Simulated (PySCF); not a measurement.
Molecule: `C(C=C)(=O)OCC`, C$_{5}$H$_{8}$O$_{2}$.

Molfile (atoms numbered from 1):
```
C5H8O2
     RDKit          3D

 15 14  0  0  0  0  0  0  0  0999 V2000
    3.2696    0.3310   -0.0576 C   0  0  0  0  0  0  0  0  0  0  0  0
    1.9965    0.6942   -0.2217 C   0  0  0  0  0  0  0  0  0  0  0  0
    0.8985   -0.2407    0.1242 C   0  0  0  0  0  0  0  0  0  0  0  0
    1.0404   -1.3541    0.5644 O   0  0  0  0  0  0  0  0  0  0  0  0
   -0.2964    0.3113   -0.1183 O   0  0  0  0  0  0  0  0  0  0  0  0
   -1.4323   -0.4994    0.1681 C   0  0  0  0  0  0  0  0  0  0  0  0
   -2.6696    0.2892   -0.1732 C   0  0  0  0  0  0  0  0  0  0  0  0
    4.0955    1.0013   -0.3061 H   0  0  0  0  0  0  0  0  0  0  0  0
    3.5037   -0.6629    0.3354 H   0  0  0  0  0  0  0  0  0  0  0  0
    1.7092    1.6743   -0.6107 H   0  0  0  0  0  0  0  0  0  0  0  0
   -1.3611   -1.4330   -0.4136 H   0  0  0  0  0  0  0  0  0  0  0  0
   -1.4058   -0.7906    1.2309 H   0  0  0  0  0  0  0  0  0  0  0  0
   -3.5695   -0.3065    0.0385 H   0  0  0  0  0  0  0  0  0  0  0  0
   -2.7214    1.2149    0.4187 H   0  0  0  0  0  0  0  0  0  0  0  0
   -2.6798    0.5631   -1.2386 H   0  0  0  0  0  0  0  0  0  0  0  0
  1  2  2  0
  2  3  1  0
  3  4  2  0
  3  5  1  0
  5  6  1  0
  6  7  1  0
  1  8  1  0
  1  9  1  0
  2 10  1  0
  6 11  1  0
  6 12  1  0
  7 13  1  0
  7 14  1  0
  7 15  1  0
M  END
```

Geometry PBE0-D3(BJ)/def2-SVP throughout; GIAO in PySCF 2.14, gas phase, one conformer, non-relativistic; equivalent atoms averaged; functional PBE0.

For orientation, pcSseg-1 gives these absolute shieldings σ: C3 14.9, C1 43.0, C2 48.3, C6 123.2, C7 169.1, O5 113.2, H9 24.31, H8 25.16, H13/H14/H15 29.95 ppm.

A run gave: C3 30.8, C1 62.5, C2 66.2, C6 135.7, C7 180.7, O5 132.6, H9 24.26, H8 25.26, H13/H14/H15 30.07 ppm (absolute shieldings σ).

Problem. Which basis set was used in that run?
A. 6-31G*
B. cc-pVDZ
C. aug-cc-pVDZ
D. cc-pVTZ
E. 6-31G

Solution. C. C3 tells them apart best: aug-cc-pVDZ gives 30.8, 6-31G gives 38.6, 6-31G* gives 39.4, cc-pVDZ gives 36.1, cc-pVTZ gives 19.0 ppm.

Wall time of the runs with 15 atoms in the input: PBE0/6-31G NMR shielding, 11 s; PBE0/pcSseg-1 NMR shielding, 13 s; PBE0/cc-pVDZ NMR shielding, 14 s; PBE0/6-31G* NMR shielding, 14 s; PBE0/aug-cc-pVDZ NMR shielding, 32 s; PBE0/cc-pVTZ NMR shielding, 51 s. They ran on one thread (processor not recorded). This isn't a like-for-like benchmark.
